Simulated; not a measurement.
Minus the highest occupied eigenvalue as an estimate of the ionisation energy, Rn40+ to Rn59+. The LB94 potential has the -1/r tail that LDA and GGA lack but no energy functional. Method: scalar-relativistic Kohn-Sham, LB94 model potential, spin-polarised, spherical densities, finite nucleus; open shells are filled with parallel spins first (spin-orbit coupling, left out, can overturn this in heavy ions); Fermi nuclear charge, rms radius 5.6915 fm; computed with a radial shooting solver on a logarithmic mesh with Libxc functionals.

[
 {"species": "Rn40+", "configuration": "[Kr] 4d10", "HOMO": "4d", "-e(HOMO) (eV)": "2046.3", "<r> (bohr)": "0.354", "IE, NIST (eV)": "2033", "kind": "theory"},
 {"species": "Rn41+", "configuration": "[Kr] 4d9", "HOMO": "4d down", "-e(HOMO) (eV)": "2110.2", "<r> (bohr)": "0.351", "IE, NIST (eV)": "2094", "kind": "theory"},
 {"species": "Rn42+", "configuration": "[Kr] 4d8", "HOMO": "4d down", "-e(HOMO) (eV)": "2174.8", "<r> (bohr)": "0.349", "IE, NIST (eV)": "2158", "kind": "theory"},
 {"species": "Rn43+", "configuration": "[Kr] 4d7", "HOMO": "4d down", "-e(HOMO) (eV)": "2240.0", "<r> (bohr)": "0.347", "IE, NIST (eV)": "2227", "kind": "theory"},
 {"species": "Rn44+", "configuration": "[Kr] 4d6", "HOMO": "4d down", "-e(HOMO) (eV)": "2305.8", "<r> (bohr)": "0.344", "IE, NIST (eV)": "2293", "kind": "theory"},
 {"species": "Rn45+", "configuration": "[Kr] 4d5", "HOMO": "4d up", "-e(HOMO) (eV)": "2381.4", "<r> (bohr)": "0.343", "IE, NIST (eV)": "2357", "kind": "theory"},
 {"species": "Rn46+", "configuration": "[Kr] 4d4", "HOMO": "4d up", "-e(HOMO) (eV)": "2448.5", "<r> (bohr)": "0.340", "IE, NIST (eV)": "2467", "kind": "theory"},
 {"species": "Rn47+", "configuration": "[Kr] 4d3", "HOMO": "4d up", "-e(HOMO) (eV)": "2516.3", "<r> (bohr)": "0.338", "IE, NIST (eV)": "2535", "kind": "theory"},
 {"species": "Rn48+", "configuration": "[Kr] 4d2", "HOMO": "4d up", "-e(HOMO) (eV)": "2584.7", "<r> (bohr)": "0.336", "IE, NIST (eV)": "2606", "kind": "theory"},
 {"species": "Rn49+", "configuration": "[Kr] 4d1", "HOMO": "4d up", "-e(HOMO) (eV)": "2653.6", "<r> (bohr)": "0.334", "IE, NIST (eV)": "2674", "kind": "theory"},
 {"species": "Rn50+", "configuration": "[Kr]", "HOMO": "4p", "-e(HOMO) (eV)": "3007.3", "<r> (bohr)": "0.335", "IE, NIST (eV)": "2944", "kind": "theory"},
 {"species": "Rn51+", "configuration": "[Ar] 3d10 4s2 4p5", "HOMO": "4p down", "-e(HOMO) (eV)": "3076.6", "<r> (bohr)": "0.333", "IE, NIST (eV)": "3010", "kind": "theory"},
 {"species": "Rn52+", "configuration": "[Ar] 3d10 4s2 4p4", "HOMO": "4p down", "-e(HOMO) (eV)": "3146.6", "<r> (bohr)": "0.331", "IE, NIST (eV)": "3082", "kind": "theory"},
 {"species": "Rn53+", "configuration": "[Ar] 3d10 4s2 4p3", "HOMO": "4p up", "-e(HOMO) (eV)": "3222.9", "<r> (bohr)": "0.330", "IE, NIST (eV)": "3149", "kind": "theory"},
 {"species": "Rn54+", "configuration": "[Ar] 3d10 4s2 4p2", "HOMO": "4p up", "-e(HOMO) (eV)": "3293.7", "<r> (bohr)": "0.329", "IE, NIST (eV)": "3433", "kind": "theory"},
 {"species": "Rn55+", "configuration": "[Ar] 3d10 4s2 4p1", "HOMO": "4p up", "-e(HOMO) (eV)": "3365.0", "<r> (bohr)": "0.327", "IE, NIST (eV)": "3510", "kind": "theory"},
 {"species": "Rn56+", "configuration": "[Ar] 3d10 4s2", "HOMO": "4s", "-e(HOMO) (eV)": "3733.4", "<r> (bohr)": "0.315", "IE, NIST (eV)": "3699", "kind": "theory"},
 {"species": "Rn57+", "configuration": "[Ar] 3d10 4s1", "HOMO": "4s up", "-e(HOMO) (eV)": "3809.9", "<r> (bohr)": "0.313", "IE, NIST (eV)": "3777", "kind": "semi-emp."},
 {"species": "Rn58+", "configuration": "[Ar] 3d10", "HOMO": "3d", "-e(HOMO) (eV)": "6206.2", "<r> (bohr)": "0.146", "IE, NIST (eV)": "6169", "kind": "theory"},
 {"species": "Rn59+", "configuration": "[Ar] 3d9", "HOMO": "3d down", "-e(HOMO) (eV)": "6361.9", "<r> (bohr)": "0.145", "IE, NIST (eV)": "6318", "kind": "theory"}
]

Reference values: NIST Atomic Spectra Database (exp. = measured, semi-emp. = semi-empirical, theory = theoretical value adopted there). Open shells are spherical and high-spin; term and fine-structure splittings are not resolved. Spin-orbit splitting is averaged out at the scalar-relativistic level.

Time and hardware: 20 timed runs behind this needed 0.23 to 0.35 s of wall time each (median 0.3 s), on one thread (processor not recorded).
